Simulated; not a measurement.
Reactions of C$_{2}$H$_{8}$F$_{2}$N$_{2}$Si, SMILES `CN[Si](F)(F)NC`.

Computed with an electronic-structure code on PBE0-D4/def2-TZVP structures; ΔE is electronic, products minus reactants. CCSD(T)/CBS adds triple-zeta CCSD(T) − MP2 to the extrapolated MP2 energy (def2 sets, frozen cores). This one scheme is used for every species. Functionals use def2-TZVPP. def2 core potentials past Kr. For Br, Cd, Ge, Se, Sn, Zr outer-core shells are correlated without core-valence functions, which leaves a few kJ/mol of doubt a bond. Scalar relativity is left out up to krypton. One conformer a species, not always the lowest. Close contacts that the SMILES don't draw, and that count in the energies: H···Zr 2.72 Å in `C[Se][Zr]([F])([F])[Cl]`.

```csv
reaction,CCSD(T)/CBS(def2) (kcal/mol)
`CN[Si](F)(F)NC` + `[SH][Cd][Cl]` → `C[S][Cd][Cl]` + `CN[Si](N)(F)F`,-3.8
`CN[Si](F)(F)NC` + `CO[SiH](O)Br` → `CN[Si](F)(F)OC` + `CN[SiH](O)Br`,1.8
`CN[Si](F)(F)NC` + `[OH][Zr]([F])([F])[Br]` → `C[O][Zr]([F])([F])[Br]` + `CN[Si](N)(F)F`,0.3
`CN[Si](F)(F)NC` + `C[O][GeH2][OH]` → `CN[Si](F)(F)OC` + `C[NH][GeH2][OH]`,-4.8
`CN[Si](F)(F)NC` + `CC(N)=S` → `CN[Si](N)(F)F` + `CNC(C)=S`,?
`CN[Si](F)(F)NC` + `[F][Zr]([F])([Cl])[SeH]` → `C[Se][Zr]([F])([F])[Cl]` + `CN[Si](N)(F)F`,?
`CN[Si](F)(F)NC` + `[F][AlH][SH]` → `C[S][AlH][F]` + `CN[Si](N)(F)F`,?
`CN[Si](F)(F)NC` + `C=C(N)N` → `CN[Si](N)(F)F` + `C=C(N)NC`,-1.5
`CN[Si](F)(F)NC` + `C[O][SnH]([F])[Cl]` → `CN[Si](F)(F)F` + `C[NH][SnH]([Cl])[O]C`,-5.0
```

**Question.** Fill in the missing values. (Estimate.)

**Answer.** The calculation gave: `CN[Si](F)(F)NC` + `CC(N)=S` → `CN[Si](N)(F)F` + `CNC(C)=S`: -3.6 kcal/mol; `CN[Si](F)(F)NC` + `[F][Zr]([F])([Cl])[SeH]` → `C[Se][Zr]([F])([F])[Cl]` + `CN[Si](N)(F)F`: -8.5 kcal/mol; `CN[Si](F)(F)NC` + `[F][AlH][SH]` → `C[S][AlH][F]` + `CN[Si](N)(F)F`: -4.9 kcal/mol.

Largest T1 diagnostic: 0.016, for `CC(N)=S`.

Wall times of runs on species here (4 to 15 atoms): PBE0-D4/def2-TZVPP single point (22 runs), 1.1 to 10 s each on 2 to 4 threads, plus one NVIDIA H100 GPU for 4 of the runs; PBE0-D4/def2-TZVP vibrational analysis (13 runs), 16 s to 3.4 min each on 2 to 4 threads, plus one NVIDIA H100 GPU for 2 of the runs. They ran on various AMD EPYC, Arm Neoverse and Intel Xeon processors (where recorded). Some hosts and some GPUs were shared, so the times are rough. The program was a development build.
